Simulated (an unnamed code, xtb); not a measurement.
Two isomers of C4H6Se2

We compare a, `C=C[Se][Se]C=C`, a singlet, with b, `C[C@@H]1C=C[Se][Se]1`, a singlet. Both are isolated molecules in the gas phase, relaxed with PBE0-D3(BJ)/def2-SVP, each in the lowest conformer that the search found.

**Question.** Estimate which is lower in electronic energy at CCSD(T)/def2-SVP + ΔMP2/def2-TZVPP, and by roughly how much.

**Answer.** The CCSD(T)/def2-SVP + ΔMP2/def2-TZVPP calculation puts structure b lower, by 21.9 kcal/mol.

How the difference moves with the method:

| level | geometry | E(b) − E(a) (kcal/mol) | departure from the last row (kcal/mol) | job, with rough time for the two |
| --- | --- | --- | --- | --- |
| PBE0-D3(BJ)/def2-SVP | PBE0-D3(BJ)/def2-SVP | −26.5 | −4.7 | optimisation, 80 s |
| HF/def2-SVP | PBE0-D3(BJ)/def2-SVP | −18.3 | +3.6 | part of the CCSD(T) run |
| MP2/def2-SVP | PBE0-D3(BJ)/def2-SVP | −27.1 | −5.2 | part of the CCSD(T) run |
| CCSD(T)/def2-SVP | PBE0-D3(BJ)/def2-SVP | −23.5 | −1.7 | single point |
| CCSD(T)/def2-SVP + ΔMP2/def2-TZVPP | PBE0-D3(BJ)/def2-SVP | −21.9 |  | single point, 1.9 min |

As drawn, b has 2 C–C in place of 1 C=C. Structure a has no ring, b a 5-membered ring.

None of the levels shown reverses the order. The largest departure from CCSD(T)/def2-SVP + ΔMP2/def2-TZVPP is that of MP2/def2-SVP, 5.2 kcal/mol. Levels run at GFN2-xTB geometries aren't shown. The last row adds to CCSD(T) the change of the MP2 difference between the two basis sets, here +1.7 kcal/mol.

With thermal terms from frequencies at re-optimised GFN2-xTB minima (ideal gas, soft modes damped towards free rotors, one conformer each, 298.15 K, 1 atm): on the last row, ΔE + ΔZPE = −19.0, ΔH = −20.2, ΔG = −17.5 kcal/mol.

The correlated steps freeze 22 core orbitals; the filled d shell of Se is correlated, in a basis made for valence electrons. Mirror images aren't counted in ΔG. Run with the unnamed code, xtb 6.7.1; the last row on 4 threads of Arm Neoverse V2 on a shared host.

Wall times with 12 atoms in the input: unnamed code (10 runs), 0.28 to 50 s each. They ran on 4 threads of Arm Neoverse V2. Each time covers all that its run computed. The machines were shared, so the times are rough. The unnamed code was a development build.
